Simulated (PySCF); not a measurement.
**Excitation energy of Lr²⁺ by level of theory**

Lr²⁺ [Rn] 5f14 7s1 (2S) → Lr²⁺ [Rn] 5f14 6d1 (2D), as a difference of total energies. Calculation: PySCF 2.14, in cc-pVDZ-X2C; scalar relativity by spin-free X2C-1e. Correlated levels: valence: [Xe] 4f14 5d10 frozen; valence and next inner shell: [Kr] 4d10 4f14 frozen. The calculations carry no spin-orbit coupling.

```
                                method  excitation energy (eV)
                                   UHF                   2.419
                                   LDA                   2.746
                                   PBE                   2.643
                                  PBE0                   2.492
                                r2SCAN                   2.309
                         MP2 (valence)                   2.931
                     SCS-MP2 (valence)                   2.887
    MP2 (valence and next inner shell)                   2.949
SCS-MP2 (valence and next inner shell)                   2.903
```

Question: How much does correlation contribute at MP2 (valence and next inner shell)?

Answer: 2.949 − (2.419) = 0.530 eV, measured against UHF.

A first-order spin-orbit estimate (lowest level to lowest level, LS coupling) adds -0.578 eV.
